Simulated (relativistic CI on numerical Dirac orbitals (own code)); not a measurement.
**One change at a time: No XLVIII**

Base calculation: Dirac-Coulomb-Breit CI, orbitals from a KLI potential per configuration, QED by a radiative potential, unscaled Slater integrals.

Configuration list (outside the closed core [Ar] 3d10): 4s2 4p6 4d10 4f9, 4s2 4p6 4d9 4f10, 4s2 4p5 4d10 4f10, 4s2 4p6 4d10 4f7 5s2, 4s 4p6 4d10 4f10, 4p6 4d10 4f11, 4p6 4d10 4f10 5s, 4p6 4d10 4f9 5s2. Levels of other configurations are missing.

Variants: (1) valence Slater integrals scaled by 0.9; (2) only the first configuration; (3) one mean potential for all configurations. Shifts of the energy above 4s2 4p6 4d10 4f9 4I°_15/2, in cm⁻¹, for the lowest level and the first level of each name with at least 55 % of one term (blank where a level changes its place among those of its configuration and J or its character, or is not in the variant):

```tsv
Level	Base	Δ(1)	Δ(2)	Δ(3)
4s2 4p6 4d10 4f9 4I°_15/2	0	0	0	0
4s2 4p6 4d10 4f9 6H°_13/2	164284	+2780	-139	+115
4s2 4p6 4d10 4f9 4M°_21/2	213579	-3939	-173	+71
4s2 4p6 4d10 4f9 4M°_19/2	392295	-2698	-240	+169
```

At this charge energies of transitions that change n are usually good to better than 1 %, and those within a shell (Δn = 0) to a few per cent.

Ionisation energy from the two ground configurations alone: base 2479.67 eV. The NIST ASD value (theoretical) is 2380 eV. The gap of more than 2 % comes from missing correlation, or from a tabulated value that is itself an estimate.

LS names give the leading component of a level, which can be under half, so a name can repeat, a term be missing and a line seem to break the LS rules.

Cost: 4 timed runs behind this took 0.21 to 2.8 s of wall time each, on one thread (processor not recorded).
